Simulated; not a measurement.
The numbers below are computed, except where a source is named.
Species: Pu. Configuration: [Rn] 5f(up 4.5, down 1.5) 7s2 (fractional occupations, a model configuration).

Code: a radial shooting solver on a logarithmic mesh with Libxc functionals. Model: scalar-relativistic Kohn-Sham, r2SCAN, spin-polarised, spherical densities, finite nucleus; meta-GGA in the generalised Kohn-Sham scheme; Fermi nuclear charge, rms radius 5.8948 fm.

Energy parts (hartree):
total: -29552.6696
kinetic: 35025.2248
electron-nucleus: -75060.1117
Hartree: 10973.2002
exchange-correlation: -490.9829

Orbitals (lengths in bohr, moments of r in powers of bohr; r(90%) holds 90 % of the orbital's charge):
orbital,occ.,eigenvalue (hartree),r(90%),<1/r>,<r^2>
1s down,1,-4494.826,0.0245,127.4,0.0002464
1s up,1,-4494.826,0.0245,127.4,0.0002464
2s down,1,-848.7468,0.0868,30.08,0.003668
2s up,1,-848.7466,0.0868,30.08,0.003668
2p down,3,-700.1099,0.0851,24.83,0.003317
2p up,3,-700.1098,0.0851,24.83,0.003317
3s up,1,-216.3184,0.210,11.08,0.02347
3s down,1,-216.3031,0.210,11.08,0.02347
3p up,3,-175.1263,0.221,9.606,0.02538
3p down,3,-175.1103,0.221,9.607,0.02538
3d up,5,-140.3727,0.208,8.880,0.02120
3d down,5,-140.3606,0.208,8.880,0.02120
4s up,1,-56.09123,0.442,4.836,0.1078
4s down,1,-56.08392,0.442,4.835,0.1078
4p up,3,-42.59804,0.481,4.239,0.1263
4p down,3,-42.59331,0.481,4.238,0.1264
4d up,5,-29.32505,0.511,3.826,0.1377
4d down,5,-29.31924,0.511,3.826,0.1377
4f up,7,-15.43267,0.526,3.482,0.1355
4f down,7,-15.42003,0.526,3.482,0.1354
5s up,1,-12.56865,0.905,2.183,0.4604
5s down,1,-12.52416,0.903,2.188,0.4587
5p up,3,-8.37693,1.03,1.881,0.5858
5p down,3,-8.31365,1.02,1.887,0.5833
5d up,5,-4.00703,1.23,1.568,0.8107
5d down,5,-3.92705,1.23,1.573,0.8079
6s up,1,-1.87358,2.02,0.9302,2.254
6s down,1,-1.80311,2.04,0.9210,2.293
6p up,3,-0.87480,2.56,0.7317,3.520
6p down,3,-0.82579,2.60,0.7208,3.616
7s up,1,-0.14771,6.08,0.3007,19.36
7s down,1,-0.13997,6.30,0.2898,20.76
5f up,4.5,-0.09900,2.32,0.9755,2.531
5f down,1.5,-0.02315,2.53,0.9457,3.035

The highest occupied level is 5f down at -0.630 eV. The density falls to 0.001 e/bohr^3 at r = 5.28 bohr. Summed over all electrons, <r^2> = 99.22 bohr^2, which gives a Langevin (diamagnetic) susceptibility term of -78.6 x 10^-6 cm^3/mol. Spin moment in Bohr magnetons: 3. The electron density at the nucleus is 8.023e+06 e/bohr^3 (large components only).

The calculation behind this took 0.44 s (wall time) on one thread (processor not recorded).
